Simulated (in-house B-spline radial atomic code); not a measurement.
Ionisation energies along the 58-electron series, configuration 1s2 2s2 2p6 3s2 3p6 3d10 4s2 4p6 4d10 4f5/2(6) 4f7/2(6), as differences of self-consistent energies. Dirac energy differences include first-order Breit, QED and recoil terms. NIST's values go from ground level to ground level; the uncertainty of those that are theory runs from under 0.1 % in few-electron ions to several per cent in heavy many-electron ones. Computed with an all-electron radial atomic-structure program (B-spline basis): Dirac-Hartree-Fock, jj configuration that fills j = l - 1/2 first, finite nuclei.

A number in brackets counts the electrons of a j subshell.

| ion | configuration after | ionisation energy (eV) | IE/(q+1)² (eV) | -ε less Coulomb ΔSCF (eV) | Breit and QED recoil part (eV) | tabulated value (eV) | tabulated kind | computed minus tabulated (eV) |
| --- | --- | --- | --- | --- | --- | --- | --- | --- |
| Pb24+ | [Kr] 4d10 4f5/2(6) 4f7/2(5) | 771.1 | 1.2338 | 3.7676 | 0.094648 | 750 | tabulated theory | 21.1 |
| Bi25+ | [Kr] 4d10 4f5/2(6) 4f7/2(5) | 827.9 | 1.2248 | 3.773 | 0.085422 | 810 | tabulated theory | 17.9 |
| Po26+ | [Kr] 4d10 4f5/2(6) 4f7/2(5) | 886.5 | 1.216 | 3.7784 | 0.074666 | 870 | tabulated theory | 16.5 |
| At27+ | [Kr] 4d10 4f5/2(6) 4f7/2(5) | 946.8 | 1.2077 | 3.7836 | 0.062357 | 920 | tabulated theory | 26.8 |
| Rn28+ | [Kr] 4d10 4f5/2(6) 4f7/2(5) | 1008.9 | 1.1996 | 3.7886 | 0.04843 | 980 | tabulated theory | 28.9 |
| Fr29+ | [Kr] 4d10 4f5/2(6) 4f7/2(5) | 1072.7 | 1.1918 | 3.7934 | 0.032881 | 1040 | tabulated theory | 32.7 |
| Ra30+ | [Kr] 4d10 4f5/2(6) 4f7/2(5) | 1138.2 | 1.1844 | 3.7981 | 0.015655 | 1110 | tabulated theory | 28.2 |
| Ac31+ | [Kr] 4d10 4f5/2(6) 4f7/2(5) | 1205.4 | 1.1772 | 3.8025 | -0.0032712 | 1170 | tabulated theory | 35.4 |
| Th32+ | [Kr] 4d10 4f5/2(6) 4f7/2(5) | 1274.4 | 1.1703 | 3.8067 | -0.023982 | 1240 | tabulated theory | 34.4 |
| Pa33+ | [Kr] 4d10 4f5/2(6) 4f7/2(5) | 1345.1 | 1.1636 | 3.8106 | -0.046444 | 1300 | tabulated theory | 45.1 |
| U34+ | [Kr] 4d10 4f5/2(6) 4f7/2(5) | 1417.5 | 1.1572 | 3.8144 | -0.070796 | 1370 | tabulated theory | 47.5 |
| Np35+ | [Kr] 4d10 4f5/2(6) 4f7/2(5) | 1491.7 | 1.151 | 3.8179 | -0.096952 | 1430 | tabulated theory | 61.7 |
| Pu36+ | [Kr] 4d10 4f5/2(6) 4f7/2(5) | 1567.5 | 1.145 | 3.8212 | -0.1251 | 1500 | tabulated theory | 67.5 |
| Am37+ | [Kr] 4d10 4f5/2(6) 4f7/2(5) | 1645.1 | 1.1392 | 3.8243 | -0.15516 | 1570 | tabulated theory | 75.1 |
| Cm38+ | [Kr] 4d10 4f5/2(6) 4f7/2(5) | 1724.3 | 1.1337 | 3.8271 | -0.18718 | 1650 | tabulated theory | 74.3 |
| Bk39+ | [Kr] 4d10 4f5/2(6) 4f7/2(5) | 1805.3 | 1.1283 | 3.8297 | -0.22127 | 1720 | tabulated theory | 85.3 |
| Cf40+ | [Kr] 4d10 4f5/2(6) 4f7/2(5) | 1887.9 | 1.1231 | 3.8321 | -0.25745 | 1790 | tabulated theory | 97.9 |
| Es41+ | [Kr] 4d10 4f5/2(6) 4f7/2(5) | 1972.2 | 1.1181 | 3.8343 | -0.29575 | 1870 | tabulated theory | 102.2 |
| Fm42+ | [Kr] 4d10 4f5/2(6) 4f7/2(5) | 2058.3 | 1.1132 | 3.8362 | -0.33623 | 1940 | tabulated theory | 118.3 |

Timing: 38 timed runs behind this needed 0.56 to 1.9 s of wall time each (median 0.89 s), on one thread (processor not recorded).
